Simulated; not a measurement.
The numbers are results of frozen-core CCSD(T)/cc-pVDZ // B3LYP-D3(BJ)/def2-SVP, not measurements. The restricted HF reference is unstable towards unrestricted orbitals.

Input:
```yaml
crystal:
  periodic: [false, false, false]
  atoms:
    - { symbol: N, position_ang: [-3.780506, -1.996001, 0.140604] }
    - { symbol: C, position_ang: [-3.006961, -1.129913, 0.066611] }
    - { symbol: C, position_ang: [-2.038409, -0.096719, -0.021006] }
    - { symbol: C, position_ang: [-2.287147, 1.292398, -0.162196] }
    - { symbol: C, position_ang: [-1.07207, 1.981521, -0.212162] }
    - { symbol: C, position_ang: [-0.014863, 1.049379, -0.104072] }
    - { symbol: C, position_ang: [1.34642, 1.354575, -0.113871] }
    - { symbol: C, position_ang: [2.441285, 0.491627, -0.012013] }
    - { symbol: C, position_ang: [2.448171, -0.901534, 0.126003] }
    - { symbol: C, position_ang: [1.37774, -1.798985, 0.198712] }
    - { symbol: C, position_ang: [0.006261, -1.527989, 0.151285] }
    - { symbol: C, position_ang: [-0.631954, -0.297707, 0.019988] }
    - { symbol: H, position_ang: [-3.280138, 1.737615, -0.221208] }
    - { symbol: H, position_ang: [-0.947163, 3.058374, -0.316834] }
    - { symbol: H, position_ang: [1.584648, 2.418706, -0.215619] }
    - { symbol: H, position_ang: [3.424893, 0.968383, -0.044454] }
    - { symbol: H, position_ang: [3.441671, -1.35714, 0.186051] }
    - { symbol: H, position_ang: [1.648265, -2.85284, 0.307113] }
    - { symbol: H, position_ang: [-0.660146, -2.393749, 0.227068] }
basis:
  gaussian: { orbitals: cc-pVDZ }
correlation:
  method: ccsd_t
```

Output:

```
Functional definition: HF
1895 factors; integrals over basis functions are off by at most 1.1e-3 eV
mean field evaluation 1: about -12920.4751 eV, gradient 4.3e1 eV
mean field evaluation 2: about -12921.0829 eV, gradient 4.3e1 eV
mean field evaluation 4: about -12926.7797 eV, gradient 9.9e0 eV
mean field evaluation 8: about -12927.0434 eV, gradient 5.7e-1 eV
mean field evaluation 16: about -12927.0450 eV, gradient 2.4e-6 eV
mean field -12927.04495678 eV, -475.0601398957 hartree, gradient 2.4e-6 eV, S^2 0.000000; 0 other end points of the search recorded, 0 dependent functions left out; unrestricted orbitals would lower it
12 core orbitals not correlated
reference -12927.04495678 eV, -475.0601398957 hartree; 28, 28 occupied and 163, 163 virtual orbitals, 1895 factors
second order -42.97796486 eV of doubles, -0.00000000 eV of singles
cycle   1  -42.24022206 eV  change    7.4e-1 eV  update   1.9e-1
cycle   2  -43.59870656 eV  change    -1.4e0 eV  update   7.1e-2
cycle   3  -43.95001794 eV  change   -3.5e-1 eV  update   3.3e-2
cycle   4  -43.99128005 eV  change   -4.1e-2 eV  update   1.2e-2
cycle   5  -43.99223234 eV  change   -9.5e-4 eV  update   7.3e-3
cycle   6  -43.99628410 eV  change   -4.1e-3 eV  update   2.8e-3
cycle   7  -43.99601226 eV  change    2.7e-4 eV  update   1.4e-3
cycle   8  -43.99545617 eV  change    5.6e-4 eV  update   5.6e-4
cycle   9  -43.99550731 eV  change   -5.1e-5 eV  update   2.3e-4
cycle  10  -43.99552226 eV  change   -1.5e-5 eV  update   8.2e-5
cycle  11  -43.99538894 eV  change    1.3e-4 eV  update   4.3e-5
cycle  12  -43.99542622 eV  change   -3.7e-5 eV  update   1.9e-5
perturbative correction -2.24166572 eV, -0.0823796957 hartree
Total energy: -12973.28204872 eV, -476.7593216839 hartree
```

Cost: very roughly 19 core-minutes.
